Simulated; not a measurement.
Question: Charge is removed step by step from the 4p level of the indium ion In3+, starting from [Kr] 4d10. Method: scalar-relativistic Kohn-Sham, PBE, spin-unpolarised, spherical densities, finite nucleus; Fermi nuclear charge, rms radius 4.6156 fm; computed with a radial shooting solver on a logarithmic mesh with Libxc functionals. At the starting occupation the eigenvalue is -107.75 eV. Estimate the energy to remove one whole electron from this level, the eigenvalue at the end, and how far E(n) bends from a straight line.

Answer: Delta-SCF 117.38 eV; final eigenvalue -127.32 eV; the deviation from the straight line is -2.446 eV at 0.5 electron removed, the largest on the grid computed. Slater's transition state (half an electron removed) gives 117.38 eV. Integrating minus the eigenvalue over the occupation (Janak's theorem) gives 117.43 eV. In this scalar-relativistic scheme the density is built from large components alone, so the theorem holds only approximately. The mean slope of the eigenvalue, de/dn, is 19.6 eV per electron.

Run times: 5 timed runs behind this took 0.13 s of wall time each, on one thread (processor not recorded).
